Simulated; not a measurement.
Reactions of C₆H₁₂, SMILES `C=CC(C)(C)C`.

Gas-phase electronic energies from the program, PBE0-D4/def2-TZVP geometries. CCSD(T)/CBS is the MP2 limit (def2-TZVPP, def2-QZVPP) plus CCSD(T) − MP2 in def2-TZVPP, frozen cores. This one scheme is used for every species. Functionals use def2-TZVPP. def2 core potentials past Kr. For Sn outer-core shells are correlated without core-valence functions, which leaves a few kJ/mol of doubt a bond. Each species was taken in one conformer, which may not be the lowest.

| reaction | PBE-D4 (kcal/mol) | CCSD/CBS(def2) (kcal/mol) | ωB97M-V (kcal/mol) |
| --- | --- | --- | --- |
| `C=CC(C)(C)C` + `[SiH3]CS` → `C=CSC[SiH3]` + `CC(C)C` | -1.3 | 2.3 | 1.8 |
| `C=CC(C)(C)C` + `CCN` → `CCNC(C)(C)C` + `C=C` | 8.9 | 8.7 | 8.1 |
| `C=CC(C)(C)C` + `[F][SnH3]` → `C=[CH][SnH2][F]` + `CC(C)C` | -2.9 | -3.9 | -2.2 |
| `C=CC(C)(C)C` + `[CH3][Al]([F])[SH]` → `C[S][Al]([CH3])[F]` + `C=CC(C)C` | 5.5 | 7.4 | 7.2 |
| `C=CC(C)(C)C` + `B[SiH]([SiH3])Cl` → `CB[SiH]([SiH3])Cl` + `C=CC(C)C` | -13.9 | -11.3 | -12.2 |

Q: Give the CCSD(T)/CBS values in the same order. (Best estimate.)

A: Computed: 2.1, 8.5, -3.6, 7.6, -11.0 kcal/mol.

Largest T1 diagnostic: 0.014, for `[F][SnH3]`.

Wall times of runs on species here: PBE0-D4/def2-TZVP vibrational analysis (9 runs), 12 s to 3.1 min each. They ran on 2 to 4 threads of various AMD EPYC, Arm Neoverse and Intel Xeon processors (where recorded). Some shared hosts; development build.
